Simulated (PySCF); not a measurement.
Substituent chemical shifts

Parent skeleton `[CH2:1]=[CH:2][O:3][SiH2:4][S:5][CH:6]=[CH2:7]`; one hydrogen on atom 4 is replaced by X. Hydrogens on one atom are averaged.

PySCF 2.14 calculation with GIAO PBE0/pcSseg-1 shieldings and GFN2-xTB geometry; gas phase, no relativistic terms, a single conformation.

References, each an isolated molecule treated in the same way: $^{13}$C and $^{29}$Si and $^{1}$H against TMS; $^{17}$O vs H2O; $^{33}$S vs CS2.

Parent (X = H): C1 95.5, C2 156.0, O3 97.6, Si4 -17.9, S5 -83.4, C6 138.8, C7 116.7, H(C1) 4.45, H(C2) 6.68 ppm. Effects are Δδ = δ(X) − δ(H), positive for deshielding.

Question: Order these by the shift of O3, most shielded first.
A. X = OH
B. X = SH
C. X = CH3

Answer: B (+18.9 ppm), C (+21.6 ppm), A (+36.7 ppm).

Experimental scales use liquid or dissolved standards, which lie at an offset from isolated H2O (liquid H2O: subtract about 36 ppm).

Time and hardware: 6 timed runs behind this (PBE0/pcSseg-1 NMR shielding; inputs of 15 to 20 atoms) needed 39 to 97 s of wall time each (median 45 s), on one thread of Arm Neoverse N1 or Arm Neoverse V1. The hosts were shared with other jobs, which can slow a run.
